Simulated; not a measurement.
# Molecular dynamics of Cl2H4N2Ti

Input:

```yaml
crystal:
  periodic: [false, false, false]
  atoms:
    - { symbol: Ti, position_ang: [0.002043, 0.01343, 0.006781] }
    - { symbol: Cl, position_ang: [0.142127, 0.071497, 2.224429] }
    - { symbol: "N", position_ang: [1.723298, 0.01888, -0.708951] }
    - { symbol: H, position_ang: [2.394042, -0.735217, -0.512942] }
    - { symbol: H, position_ang: [2.144626, 0.722677, -1.322645] }
    - { symbol: "N", position_ang: [-0.789877, 1.570872, -0.62322] }
    - { symbol: H, position_ang: [-1.405511, 1.616537, -1.444097] }
    - { symbol: H, position_ang: [-0.813259, 2.456502, -0.103449] }
    - { symbol: Cl, position_ang: [-1.097088, -1.760577, -0.757206] }
basis:
  gaussian: { orbitals: def2-SVP }
hamiltonian:
  xc: pbe
md:
  timestep: 0.5
  n_steps: 300
  ensemble: nve_milne
  temperature: 2000.0
  initial_velocities: maxwell_boltzmann
  seed: 784473
```

Run as:

```bash
$ dft run input.yaml --threads 2 --pin off --max-ram 3072MiB --backend cpu --events-out ev --progress --plain --runs-dir out
```

It starts from a relaxed structure.

Output, in part (step lines, the closing report, with atoms numbered from 0):

```
md step     0: t =     0.00 fs  T =  2000.0 K  F+E_penalty+E_count = -51178.84192999 eV  E_kin = 1.809640 eV  conserved = -51177.03229000 eV  (48 SCF iters)
md step     1: t =     0.50 fs  T =  1966.5 K  F+E_penalty+E_count = -51178.81128753 eV  E_kin = 1.779327 eV  conserved = -51177.03196012 eV  (34 SCF iters)
md step     2: t =     1.00 fs  T =  1876.7 K  F+E_penalty+E_count = -51178.73014245 eV  E_kin = 1.698072 eV  conserved = -51177.03207041 eV  (34 SCF iters)
md step     3: t =     1.50 fs  T =  1762.2 K  F+E_penalty+E_count = -51178.62703219 eV  E_kin = 1.594478 eV  conserved = -51177.03255425 eV  (34 SCF iters)
md step     4: t =     2.00 fs  T =  1665.2 K  F+E_penalty+E_count = -51178.53900058 eV  E_kin = 1.506735 eV  conserved = -51177.03226557 eV  (34 SCF iters)
md step     5: t =     2.50 fs  T =  1615.3 K  F+E_penalty+E_count = -51178.49383628 eV  E_kin = 1.461579 eV  conserved = -51177.03225699 eV  (33 SCF iters)
md step     6: t =     3.00 fs  T =  1618.0 K  F+E_penalty+E_count = -51178.49620250 eV  E_kin = 1.463955 eV  conserved = -51177.03224772 eV  (33 SCF iters)
md step     7: t =     3.50 fs  T =  1652.4 K  F+E_penalty+E_count = -51178.52749604 eV  E_kin = 1.495153 eV  conserved = -51177.03234290 eV  (34 SCF iters)
[... lines left out ...]
md step   297: t =   148.50 fs  T =   944.8 K  F+E_penalty+E_count = -51177.88711575 eV  E_kin = 0.854860 eV  conserved = -51177.03225535 eV  (34 SCF iters)
md step   298: t =   149.00 fs  T =   856.0 K  F+E_penalty+E_count = -51177.80665630 eV  E_kin = 0.774524 eV  conserved = -51177.03213278 eV  (34 SCF iters)
md step   299: t =   149.50 fs  T =   789.2 K  F+E_penalty+E_count = -51177.74648044 eV  E_kin = 0.714077 eV  conserved = -51177.03240329 eV  (33 SCF iters)
md step   300: t =   150.00 fs  T =   766.3 K  F+E_penalty+E_count = -51177.72577825 eV  E_kin = 0.693382 eV  conserved = -51177.03239674 eV  (23 SCF iters)
Total energy: -51177.72587784 eV, -1880.7467365023 hartree
Atom 0 at     0.111774     0.203892    -0.022211 Å, force    -2.701577    -1.135724     1.611926 eV/Å
Atom 1 at     0.202020    -0.189180     2.287051 Å, force    -0.002511     0.683295    -1.220690 eV/Å
Atom 2 at     1.781456    -0.145409    -0.659442 Å, force    -0.821290    -1.836808    -3.867958 eV/Å
Atom 3 at     2.020938    -0.798142    -1.503987 Å, force    -0.625785     1.416194     1.668814 eV/Å
Atom 4 at     2.610486     0.044872    -0.184342 Å, force     2.273162     0.524712     1.459275 eV/Å
Atom 5 at    -1.107567     1.317015    -0.984230 Å, force     2.914242    -0.620824     1.373003 eV/Å
Atom 6 at    -0.790961     1.404138    -1.925412 Å, force     0.092285     0.422375    -1.507114 eV/Å
Atom 7 at    -1.938400     1.810237    -0.800584 Å, force    -1.736703     0.828238     0.322643 eV/Å
Atom 8 at    -1.190721    -1.546379    -0.628280 Å, force     0.608178    -0.281459     0.160101 eV/Å
Dipole moment:     0.441649     0.561278    -0.609486 e Å
```

The steps, from the saved trajectory:

```
time (fs)  T (K)  potential energy less start (eV)  conserved less start (meV/atom)
        0   2000                             0.000                             0.00
        5   1673                             0.296                             0.00
       10   1375                             0.566                             0.02
       15   1265                             0.665                             0.03
       20   1276                             0.656                             0.03
       25   1137                             0.781                             0.01
       30   1028                             0.879                            -0.03
       35    822                             1.066                             0.01
       40    804                             1.082                            -0.01
       45    804                             1.083                             0.00
       50    736                             1.143                             0.01
       55    415                             1.434                             0.01
       60    350                             1.492                            -0.01
       65    680                             1.195                             0.01
       70    868                             1.024                             0.00
       75    764                             1.119                             0.01
       80    783                             1.101                            -0.01
       85    817                             1.071                             0.01
       90   1202                             0.722                             0.00
       95   1379                             0.562                            -0.01
      100   1583                             0.378                             0.01
      105   1255                             0.674                             0.03
      110   1134                             0.784                             0.01
      115   1299                             0.634                             0.02
      120   1256                             0.673                             0.00
      125   1088                             0.825                             0.00
      130    887                             1.007                            -0.01
      135    806                             1.080                             0.00
      140    873                             1.020                             0.00
      145    851                             1.040                             0.00
      150    766                             1.116                            -0.01
```

The run went to its last step. The conserved energy stayed within 0.046 meV per atom of its start (net change -0.012 meV per atom), so the integration is sound. Over the second half the temperature averaged 0.55 of the 2000 K drawn at the start: a run that starts near a minimum puts about half its kinetic energy into the potential. A run of 0.15 ps of so small a system gives no equilibrium averages.

The same pairs are bonded in the first frame and the last. Pairs count as bonded within 1.25 times the sum of covalent radii (0.12 Å more for H–H).

Last frame:

```xyz
9
Properties=species:S:1:pos:R:3
Ti 0.112 0.204 -0.022
Cl 0.202 -0.189 2.287
N 1.782 -0.145 -0.659
H 2.021 -0.798 -1.504
H 2.611 0.045 -0.184
N -1.108 1.317 -0.984
H -0.791 1.404 -1.925
H -1.938 1.810 -0.801
Cl -1.191 -1.546 -0.628
```

Time of the run: 7.5 min on 2 threads of Intel(R) Xeon(R) 6975P-C (Granite Rapids), with other jobs on the host, peak memory 0.2 GiB.
